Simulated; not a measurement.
The numbers below are computed, except where a source is named.
Mc, 115 electrons, occupied as [Rn] 5f14 6d10 7s2 7p3 (a chosen configuration; the ground configuration is not known). Code: a radial shooting solver on a logarithmic mesh with Libxc functionals. Model: scalar-relativistic Kohn-Sham, PBE, spin-polarised, spherical densities, finite nucleus; open shells are filled with parallel spins first (spin-orbit coupling, left out, can overturn this in heavy ions); Fermi nuclear charge, rms radius 6.1 fm (estimated from 0.836 A^(1/3) + 0.57 fm).

X-ray form factor f0, the Fourier transform of the density (f0(0) = 115):

sin(theta)/lambda (1/angstrom),f0 (electrons)
0.05,113.341
0.1,109.177
0.15,103.920
0.2,98.431
0.25,93.064
0.3,87.959
0.4,78.760
0.5,70.958
0.6,64.371
0.8,53.922
1,46.088
1.25,38.907
1.5,33.667
2,25.926

Time and hardware: the calculation behind this took 0.5 s (wall time) on one thread (processor not recorded).
